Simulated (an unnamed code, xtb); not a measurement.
**Ranking isomers of C6H7N**

12 gas-phase structures of C6H7N, from a drawn sample of its isomers (lower ones may exist). Each was relaxed with GFN2-xTB; where two conformers were screened, the lower at r2SCAN-D4/def2-SVP is listed:

A. `N#CC1=CCCC1`, a singlet
B. `Cc1ccncc1`, a singlet
C. `C=C1C=C(C)C=N1`, a singlet
D. `CCCC#CC#N`, a singlet
E. `C=C/C(C#N)=C/C`, a singlet
F. `Nc1ccccc1`, a singlet
G. `C=C1C=NC(=C)C1`, a singlet
H. `N#CCC=C1CC1`, a singlet
I. `Cc1ccccn1`, a singlet
J. `C=CC1(C#N)CC1`, a singlet
K. `Cc1cccnc1`, a singlet
L. `[H]/N=C\C1=CC=CC1`, a singlet

Task: Estimate their order in r2SCAN-D4/def2-SVP energy at these geometries, lowest first.

Result: Calculated order at r2SCAN-D4/def2-SVP: F (0.000), I (0.188), B (0.236), K (0.261), A (1.191), C (1.488), L (1.639), G (1.718), E (1.832), J (2.416), D (2.525), H (2.724) eV. Less than 1 kcal/mol parts B and K, so the order within that pair means little.

Energies above the lowest of each column, in eV; the last columns are at PBE-D3(BJ)/def2-SVP geometries and were run for some of them only (a dash: not run or not comparable):

```tsv
structure	GFN2-xTB	HF/STO-3G	r2SCAN-D4/def2-SVP	PBE-D3(BJ)/def2-SVP	CCSD(T)/def2-SVP + ΔMP2/def2-TZVPP
F	0.171	0.445	0.000	0.000	0.000
I	0.000	0.089	0.188	0.167	0.106
B	0.013	0.113	0.236	0.210	0.139
K	0.032	0.127	0.261	0.226	0.163
A	1.078	0.000	1.191	1.124	0.710
C	1.240	1.632	1.488	1.404	1.223
L	1.528	2.092	1.639	1.529	1.340
G	1.392	1.879	1.718	–	–
E	2.147	1.925	1.832	–	–
J	2.275	2.116	2.416	–	–
D	2.385	1.771	2.525	–	–
H	2.458	2.369	2.724	–	–
```

CCSD(T)/def2-SVP + ΔMP2/def2-TZVPP puts F lowest of those it was run on; GFN2-xTB picks I, HF/STO-3G picks A. Flexible structures stand in one conformer each, not always the lowest. Frequencies (GFN2-xTB) were run for A, B, C, F, I, K, L alone. The ΔMP2 step shifts differences by up to 0.180 eV, which makes them less sure. ΔMP2 is the change of the MP2 energy from the smaller to the larger basis.

Over these structures GFN2-xTB departs from r2SCAN-D4/def2-SVP by 0.127 eV on average once a common shift is removed. The r2SCAN-D4/def2-SVP energy: about 1.7 s on a shared host (unnamed code).

Hardware for the timed runs behind this: 4 threads of Arm Neoverse V1. The machines were shared with other jobs. The unnamed code was a development build.
